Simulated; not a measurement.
Reactions of C2H8GeS (`[CH3][GeH2][CH2]S`).

Computed with an electronic-structure code on PBE0-D4/def2-TZVP structures; ΔE is electronic, products minus reactants. CBS: MP2 limit from def2 TZ/QZ plus the TZ coupled-cluster correction, frozen cores. This one scheme is used for every species. Functionals use def2-TZVPP. B3LYP here is the variant with VWN-RPA as its local correlation; programs differ in this. Elements past krypton have def2 core potentials. For Ge, I, Zr outer-core shells are correlated without core-valence functions, which leaves a few kJ/mol of doubt a bond. Scalar relativity is left out up to krypton. Each species was taken in one conformer, which may not be the lowest. Close contacts that the SMILES don't draw, and that count in the energies: S···Al 2.56 Å in `[CH3][AlH][O]CS`.

```csv
reaction,CCSD(T)/CBS(def2) (eV)
`[CH3][GeH2][CH2]S` + H₂ → `[CH3][GeH2][CH3]` + H₂S,-0.77
`[CH3][GeH2][CH2]S` + SiH₄ → `[SiH3][GeH2][CH2]S` + CH₄,?
`[CH3][GeH2][CH2]S` → `[CH3][GeH]` + CH₃SH,1.59
`[CH3][GeH2][CH2]S` + `[CH3][Zr]([OH])([I])[I]` → `C[O][Zr]([CH3])([I])[I]` + `S[CH2][GeH3]`,?
`[CH3][GeH2][CH2]S` + `CCN` → `CCNCS` + `[CH3][GeH3]`,0.51
`[CH3][GeH2][CH2]S` + HCl → `[CH3][GeH2][CH2]Cl` + H₂S,?
`[CH3][GeH2][CH2]S` + `O[SiH](O)S` → `CO[SiH](O)S` + `S[CH2][GeH3]`,0.93
`[CH3][GeH2][CH2]S` + H₂ → `S[CH2][GeH3]` + CH₄,-0.34
`[CH3][GeH2][CH2]S` + `[CH3][AlH][OH]` → `[CH3][AlH][O]CS` + `[CH3][GeH3]`,0.61
```

Question: Fill in the missing values. (Estimate.)

Answer: The calculation gave: `[CH3][GeH2][CH2]S` + SiH₄ → `[SiH3][GeH2][CH2]S` + CH₄: -0.34 eV; `[CH3][GeH2][CH2]S` + `[CH3][Zr]([OH])([I])[I]` → `C[O][Zr]([CH3])([I])[I]` + `S[CH2][GeH3]`: +0.76 eV; `[CH3][GeH2][CH2]S` + HCl → `[CH3][GeH2][CH2]Cl` + H₂S: +0.17 eV.

Largest T1 diagnostic: 0.014, for `C[O][Zr]([CH3])([I])[I]`.

Wall-clock times of runs on species here (2 to 14 atoms): PBE0-D4/def2-TZVPP single point (21 runs), 0.05 to 13 s each on 2 to 4 threads, plus one NVIDIA H100 GPU for 2 of the runs; PBE0-D4/def2-TZVP vibrational analysis (16 runs), 0.15 s to 4.2 min each on 2 to 4 threads, plus one NVIDIA H100 GPU for one of the runs. They ran on various AMD EPYC, Arm Neoverse and Intel Xeon processors (where recorded). Some hosts and some GPUs were shared, and the program was a development build.
